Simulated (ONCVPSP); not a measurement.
Scattering properties, ONCV potential for Cu

- Element: Cu
- Generator: ONCVPSP 4.0.1
- Type: optimised norm-conserving Vanderbilt (ONCV)
- Functional: PBEsol
- Relativity: scalar-relativistic
- Frozen core: [Ar]
- Valence charge: 11
- Reference configuration: 3d10 4s1
- Partial waves: 4s: rc 2.25 bohr, ncon 3, nbas 6, qcut 2.5 1/bohr, 3 projectors, debl 3.1 Ha; p scattering state at 0.11 Ha: rc 2.40 bohr, ncon 3, nbas 8, qcut 2.7 1/bohr, 2 projectors, debl 0.9 Ha; 3d: rc 1.50 bohr, ncon 4, nbas 8, qcut 8.4 1/bohr, 2 projectors, debl 0.7 Ha; f scattering state at 0.41 Ha: rc 2.20 bohr, ncon 4, nbas 8, qcut 5.3 1/bohr, 2 projectors, debl 3.5 Ha
- Local potential: polynomial inside 1.20 bohr (lpopt 5, dvloc0 3 Ha)
- Core correction: Teter function, fcfact 4.5, rcfact 1.45

In the p channel the program set the typed energies aside and used 0.050, 0.950 Ha.

The phase is arctan(r·R′/R) of the radial function R(r), unwrapped; energies in Ha, scanned from -2 to 5 Ha. A pole is an energy at which the radial function vanishes at the test radius. The pseudo phase is shifted by a multiple of π to meet the all-electron one at the reference energy, and phase errors are pseudo minus all-electron; the curves can meet again beyond the range given. Levels narrower than the energy grid can be missing from the lists of poles.

```json
{"channel": "s", "radius (bohr)": "2.29", "reference energy (Ha)": "-0.17", "poles, all-electron": "1.11", "poles, pseudo": "1.11", "unbroken range about the reference energy with phases within 0.05 rad": "the whole range", "phase error 1 Ha above the reference energy (rad)": "-0.000"}
{"channel": "p", "radius (bohr)": "2.43", "reference energy (Ha)": "0.05", "poles, all-electron": "1.41", "poles, pseudo": "1.41, 3.85", "unbroken range about the reference energy with phases within 0.05 rad": "below 2.4", "phase error 1 Ha above the reference energy (rad)": "+0.000"}
{"channel": "d", "radius (bohr)": "1.52", "reference energy (Ha)": "-0.19", "poles, all-electron": "0.28", "poles, pseudo": "0.28", "unbroken range about the reference energy with phases within 0.05 rad": "the whole range", "phase error 1 Ha above the reference energy (rad)": "+0.000"}
{"channel": "f", "radius (bohr)": "2.24", "reference energy (Ha)": "0.41", "poles, all-electron": "3.36", "poles, pseudo": "3.36", "unbroken range about the reference energy with phases within 0.05 rad": "the whole range", "phase error 1 Ha above the reference energy (rad)": "+0.000"}
```

Phases in the d channel:

```
E (Ha)  all-electron  pseudo
 -1.98         1.100   1.100
 -1.62         1.015   1.016
 -1.26         0.867   0.867
 -0.90         0.540   0.540
 -0.54        -0.299  -0.299
 -0.18        -1.161  -1.161
  0.18        -1.514  -1.514
  0.54        -1.696  -1.696
  0.90        -1.831  -1.831
  1.26        -1.968  -1.968
  1.62        -2.140  -2.139
  1.98        -2.398  -2.395
  2.34        -2.811  -2.803
  2.70        -3.358  -3.344
  3.06        -3.817  -3.801
  3.42        -4.101  -4.087
  3.78        -4.271  -4.259
  4.14        -4.382  -4.370
  4.50        -4.458  -4.447
  4.86        -4.516  -4.504
```

The ONCVPSP run behind this took 5.4 s (wall time) on one thread (processor not recorded).
